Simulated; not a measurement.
Geometry optimisation of `CCCCCCCCCCCC`.

```yaml
crystal:
  periodic: [false, false, false]
  atoms:
    - {symbol: C, position_ang: [-4.840330, -0.652350, 1.324640]}
    - {symbol: C, position_ang: [-4.935310, -0.528790, -0.191700]}
    - {symbol: C, position_ang: [-4.379640, 0.792590, -0.726830]}
    - {symbol: C, position_ang: [-2.904060, 1.045950, -0.410650]}
    - {symbol: C, position_ang: [-1.970780, -0.016510, -0.988590]}
    - {symbol: C, position_ang: [-0.491850, 0.362040, -0.890920]}
    - {symbol: C, position_ang: [0.020590, 0.411230, 0.547760]}
    - {symbol: C, position_ang: [1.500320, 0.785330, 0.652330]}
    - {symbol: C, position_ang: [2.443260, -0.281870, 0.100130]}
    - {symbol: C, position_ang: [3.907660, 0.076140, 0.341220]}
    - {symbol: C, position_ang: [4.858410, -0.980900, -0.214480]}
    - {symbol: C, position_ang: [6.318170, -0.615540, 0.021400]}
    - {symbol: H, position_ang: [-5.339550, -1.558410, 1.662320]}
    - {symbol: H, position_ang: [-3.802920, -0.699280, 1.645700]}
    - {symbol: H, position_ang: [-5.312510, 0.200490, 1.808340]}
    - {symbol: H, position_ang: [-5.984930, -0.600950, -0.488910]}
    - {symbol: H, position_ang: [-4.407910, -1.363550, -0.656270]}
    - {symbol: H, position_ang: [-4.967730, 1.613740, -0.308060]}
    - {symbol: H, position_ang: [-4.517410, 0.811230, -1.811240]}
    - {symbol: H, position_ang: [-2.774220, 1.109530, 0.669670]}
    - {symbol: H, position_ang: [-2.630400, 2.018510, -0.828380]}
    - {symbol: H, position_ang: [-2.125740, -0.965570, -0.472380]}
    - {symbol: H, position_ang: [-2.223620, -0.165890, -2.041680]}
    - {symbol: H, position_ang: [-0.335480, 1.334680, -1.364020]}
    - {symbol: H, position_ang: [0.086100, -0.375430, -1.450890]}
    - {symbol: H, position_ang: [-0.137090, -0.562800, 1.018300]}
    - {symbol: H, position_ang: [-0.556450, 1.149180, 1.108820]}
    - {symbol: H, position_ang: [1.742300, 0.946530, 1.706150]}
    - {symbol: H, position_ang: [1.672590, 1.728810, 0.128440]}
    - {symbol: H, position_ang: [2.283000, -0.403290, -0.972540]}
    - {symbol: H, position_ang: [2.222960, -1.238900, 0.579290]}
    - {symbol: H, position_ang: [4.080460, 0.188850, 1.414150]}
    - {symbol: H, position_ang: [4.123750, 1.038470, -0.128650]}
    - {symbol: H, position_ang: [4.681770, -1.095260, -1.286140]}
    - {symbol: H, position_ang: [4.644790, -1.941420, 0.259120]}
    - {symbol: H, position_ang: [6.976340, -1.380110, -0.385220]}
    - {symbol: H, position_ang: [6.519130, -0.518730, 1.085940]}
    - {symbol: H, position_ang: [6.556310, 0.332250, -0.456150]}
basis:
  gaussian: {orbitals: def2-SVP}
hamiltonian: {xc: pbe, dispersion: d4}
scf: {lower_state_search: "off"}
output: {orbitals: {seedname: orbitals}}
relax: {f_tol: 0.03, max_steps: 70}
```

```sh
$ dft run in.yaml --threads 4 --pin off --events-out ev --progress --plain --max-ram 6963MiB
```

Output, abridged:

```
Functional definition: PBE
mean field -12841.43024635 eV, -471.9138573192 hartree, gradient 8.3e-6 eV, S^2 0.000000; 0 other end points of the search recorded, 0 dependent functions left out
relax step   1: F+E_penalty+E_count = -12842.29537425 eV  Δ(F+E_penalty+E_count) = +0.000e0 eV  max|allowed force component| = 9.014e-1 eV/Å  Δτ_max = 0.0000 Å  (20 SCF iters, accepted)
mean field -12841.65920016 eV, -471.9222712168 hartree, gradient 2.2e-6 eV, S^2 0.000000; 0 other end points of the search recorded, 0 dependent functions left out
relax step   2: F+E_penalty+E_count = -12842.51269059 eV  Δ(F+E_penalty+E_count) = -2.173e-1 eV  max|allowed force component| = 3.045e-1 eV/Å  Δτ_max = 0.0964 Å  (18 SCF iters, accepted)
mean field -12841.68260372 eV, -471.9231312816 hartree, gradient 2.4e-6 eV, S^2 0.000000; 0 other end points of the search recorded, 0 dependent functions left out
relax step   3: F+E_penalty+E_count = -12842.53520570 eV  Δ(F+E_penalty+E_count) = -2.252e-2 eV  max|allowed force component| = 9.264e-2 eV/Å  Δτ_max = 0.0217 Å  (19 SCF iters, accepted)
mean field -12841.68399818 eV, -471.9231825272 hartree, gradient 2.3e-6 eV, S^2 0.000000; 0 other end points of the search recorded, 0 dependent functions left out
relax step   4: F+E_penalty+E_count = -12842.53661063 eV  Δ(F+E_penalty+E_count) = -1.405e-3 eV  max|allowed force component| = 5.567e-3 eV/Å  Δτ_max = 0.0153 Å  (19 SCF iters, accepted)
Total energy: -12842.53666952 eV, -471.9545176207 hartree
Atom 0 at    -4.870283    -0.673175     1.339885 Å, force     0.001298    -0.000320     0.005483 eV/Å
Atom 1 at    -4.987755    -0.528047    -0.178819 Å, force    -0.001466    -0.002027    -0.005447 eV/Å
Atom 2 at    -4.432664     0.792504    -0.736824 Å, force    -0.001908     0.000678     0.000653 eV/Å
Atom 3 at    -2.947873     1.064657    -0.451557 Å, force     0.001600     0.005141    -0.002714 eV/Å
Atom 4 at    -1.989396     0.011919    -1.021505 Å, force    -0.002685    -0.002233    -0.001225 eV/Å
Atom 5 at    -0.500312     0.361337    -0.891029 Å, force     0.001969     0.001291     0.000225 eV/Å
Atom 6 at     0.015952     0.429297     0.551738 Å, force    -0.000809    -0.003103    -0.000298 eV/Å
Atom 7 at     1.505533     0.775811     0.683126 Å, force     0.000556     0.000794     0.002244 eV/Å
Atom 8 at     2.468935    -0.278596     0.127420 Å, force     0.000051    -0.000533     0.001393 eV/Å
Atom 9 at     3.945109     0.066789     0.340644 Å, force     0.002681    -0.001631    -0.000675 eV/Å
Atom 10 at     4.915747    -0.981157    -0.212687 Å, force    -0.005567    -0.001858    -0.000679 eV/Å
Atom 11 at     6.387139    -0.630757     0.010770 Å, force     0.005250     0.001138     0.000422 eV/Å
Atom 12 at    -5.350205    -1.607232     1.695997 Å, force     0.001136    -0.000658     0.001343 eV/Å
Atom 13 at    -3.812690    -0.700982     1.674763 Å, force     0.002511     0.000741    -0.000834 eV/Å
Atom 14 at    -5.359307     0.174170     1.865915 Å, force     0.000341     0.001169    -0.000535 eV/Å
Atom 15 at    -6.056445    -0.609982    -0.473588 Å, force    -0.000326    -0.000915     0.000337 eV/Å
Atom 16 at    -4.481200    -1.386222    -0.673062 Å, force     0.000761     0.000155     0.000423 eV/Å
Atom 17 at    -5.034033     1.634966    -0.327638 Å, force     0.000090    -0.001111    -0.000766 eV/Å
Atom 18 at    -4.596783     0.810979    -1.837492 Å, force     0.000248     0.000247     0.000593 eV/Å
Atom 19 at    -2.793127     1.163607     0.644972 Å, force     0.000578    -0.000160     0.000607 eV/Å
Atom 20 at    -2.681554     2.057999    -0.876929 Å, force     0.000800     0.000657    -0.000188 eV/Å
Atom 21 at    -2.171916    -0.970237    -0.530189 Å, force    -0.000103     0.000066    -0.001362 eV/Å
Atom 22 at    -2.230409    -0.143223    -2.096993 Å, force    -0.000989     0.000517    -0.000539 eV/Å
Atom 23 at    -0.306178     1.337869    -1.392007 Å, force    -0.000474    -0.000482     0.000370 eV/Å
Atom 24 at     0.089943    -0.389752    -1.458805 Å, force     0.000899     0.000929     0.000401 eV/Å
Atom 25 at    -0.180024    -0.546184     1.054132 Å, force    -0.001958     0.000524     0.000105 eV/Å
Atom 26 at    -0.573014     1.182031     1.118448 Å, force    -0.001176    -0.000254    -0.000058 eV/Å
Atom 27 at     1.743064     0.942346     1.757292 Å, force    -0.000565     0.000017    -0.000827 eV/Å
Atom 28 at     1.700808     1.750808     0.180504 Å, force    -0.000474    -0.000136     0.001504 eV/Å
Atom 29 at     2.287299    -0.426503    -0.960312 Å, force    -0.001402    -0.000113     0.000118 eV/Å
Atom 30 at     2.248439    -1.261780     0.603238 Å, force    -0.000278    -0.000316     0.000294 eV/Å
Atom 31 at     4.137305     0.207297     1.429163 Å, force    -0.000253     0.000784     0.000266 eV/Å
Atom 32 at     4.163683     1.053788    -0.127823 Å, force    -0.000550     0.000058    -0.000334 eV/Å
Atom 33 at     4.723716    -1.116407    -1.300853 Å, force     0.000145    -0.000403     0.001012 eV/Å
Atom 34 at     4.690537    -1.966924     0.252902 Å, force     0.000379     0.000524    -0.000712 eV/Å
Atom 35 at     7.063583    -1.407237    -0.400446 Å, force    -0.000281     0.000314    -0.000179 eV/Å
Atom 36 at     6.617387    -0.526360     1.092004 Å, force     0.000144     0.000164    -0.000105 eV/Å
Atom 37 at     6.650970     0.332583    -0.474336 Å, force    -0.000171     0.000343    -0.000312 eV/Å
Dipole moment:    -0.005758    -0.009352    -0.006313 e Å
Checks for a lower state left out: stability, starts, cluster_reference, orbital_swaps, neighbouring_geometries, increment
```

It took 21 s on 4 threads of Arm Neoverse V1 on a shared host.
